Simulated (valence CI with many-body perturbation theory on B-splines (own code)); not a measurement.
Missing levels of Rn70+

Level of theory: relativistic CI+MBPT: six valence electrons over a frozen Dirac-Fock core [Ne], radial functions for each j: 9 s, 9 p, 8 d, 6 f, 3 g, 1 h, with the one-electron correlation potential Σ1, the two-electron term Σ2, the three-electron term Σ3, Breit, model QED; selected CI, second order for the rest, scaled by the run's own slope (own B-spline code, finite nucleus).

The last digits are not significant, and no measured levels were compared; by estimate large intervals hold to a few tenths of a per cent, small ones and those within an open d or f shell to about a per cent. Among the levels kept, up to 1100 cm⁻¹ of a level comes from second order outside the variational space, and about a tenth of that is noise between levels of different J, which matters for small intervals.

```csv
Level,E (Ry)
(3s^2 3p1/2^2 3p3/2^2) J=2,0.000
(3s^2 3p1/2^2 3p3/2^2) J=0,1.773
(3s^2 3p1/2^2 3p3/2 3d3/2) J=2,20.985
(3s^2 3p1/2^2 3p3/2 3d3/2) J=1,?
(3s^2 3p1/2^2 3p3/2 3d3/2) J=3,21.795
(3s^2 3p1/2^2 3p3/2 3d3/2) J=0,21.800
(3s^2 3p1/2^2 3p3/2 3d5/2) J=4,33.169
(3s^2 3p1/2^2 3p3/2 3d5/2) J=2,?
(3s^2 3p1/2^2 3p3/2 3d5/2) J=3,35.482
(3s^2 3p1/2^2 3p3/2 3d5/2) J=1,?
(3s^2 3p1/2^2 3d3/2^2) J=2,42.885
(3s^2 3p1/2^2 3d3/2^2) J=0,45.140
(3s^2 3p1/2 3p3/2^3) J=1,53.413
(3s^2 3p1/2 3p3/2^3) J=2,54.224
(3s^2 3p1/2^2 3d3/2 3d5/2) J=3,?
(3s^2 3p1/2^2 3d3/2 3d5/2) J=2,?
(3s^2 3p1/2^2 3d3/2 3d5/2) J=4,56.908
(3s^2 3p1/2^2 3d3/2 3d5/2) J=1,57.005
(3s^2 3p1/2^2 3d5/2^2) J=4,?
(3s^2 3p1/2^2 3d5/2^2) J=2,69.822
```

Levels are named by their leading jj configuration (3d3/2^4 stands for four electrons in 3d with j = 3/2), which in mixed levels can hold well under half, so a name can repeat and another be missing.

(1) The levels stand in rising order. What does the calculation give for the missing energies?

Answers

(1) (3s^2 3p1/2^2 3p3/2 3d3/2) J=1 21.786; (3s^2 3p1/2^2 3p3/2 3d5/2) J=2 33.900; (3s^2 3p1/2^2 3p3/2 3d5/2) J=1 36.533; (3s^2 3p1/2^2 3d3/2 3d5/2) J=3 55.538; (3s^2 3p1/2^2 3d3/2 3d5/2) J=2 56.515; (3s^2 3p1/2^2 3d5/2^2) J=4 68.957.

Time and hardware: the calculation behind this took 7 min of wall time on one thread of Intel Xeon at 2.3 GHz. The host was shared, so the time is rough.
